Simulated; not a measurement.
Start from `N=CC1(F)C[SiH2]1` and change one atom or group to get `FC1(F)C[SiH2]1`.

PBE0-D4/def2-TZVP geometries, multiplicity 1. Each molecule was computed in one conformer, which needn't be the lowest.

```
                                          property  `N=CC1(F)C[SiH2]1`
size of the dipole moment (ωB97M-V/def2-TZVPP) / D                3.56
                LUMO energy (PBE0/def2-TZVPP) / eV               -0.63
               HOMO–LUMO gap (PBE/def2-TZVPP) / eV                4.35
             HOMO energy (ωB97M-V/def2-TZVPP) / eV               -9.31
           HOMO–LUMO gap (ωB97M-V/def2-TZVPP) / eV               10.50
               HOMO energy (B3LYP/def2-TZVPP) / eV               -6.96
```

Problem. What does the change do to each property? (Best estimate.)

Solution. The program gave:
```
                                          property  `FC1(F)C[SiH2]1`  shift
size of the dipole moment (ωB97M-V/def2-TZVPP) / D              2.53  -1.03
                LUMO energy (PBE0/def2-TZVPP) / eV             -0.36   0.27
               HOMO–LUMO gap (PBE/def2-TZVPP) / eV              4.91   0.56
             HOMO energy (ωB97M-V/def2-TZVPP) / eV             -9.58  -0.27
           HOMO–LUMO gap (ωB97M-V/def2-TZVPP) / eV             10.91   0.41
               HOMO energy (B3LYP/def2-TZVPP) / eV             -7.19  -0.23
```

With PBE0 the HOMO falls by 0.22 eV and the LUMO rises by 0.27 eV, so the gap widens by about 0.49 eV. PBE moves the HOMO by -0.17 eV and ωB97M-V by -0.27 eV. Dipoles are sizes alone; their direction can turn.

B3LYP here is the variant with VWN-RPA as its local correlation; programs differ in this.

Positive LUMOs are unbound, so they and the gaps depend on the basis.

Wall-clock times of runs on species here (9 to 12 atoms): PBE0-D4/def2-TZVPP single point (2 runs), 3.2 to 4.2 s each on 2 to 4 threads; wB97M-V/def2-TZVPP single point (2 runs), 12 to 16 s each on 2 to 4 threads; B97M-V/def2-TZVPP single point, 14 s on 2 threads; PBE0-D4/def2-TZVP relaxation (2 runs), 38 to 39 s each on 2 to 4 threads; PBE0-D4/def2-TZVP vibrational analysis, 3.2 min on 2 threads. The processor was Arm Neoverse V2. The hosts were shared, and the program was a development build.
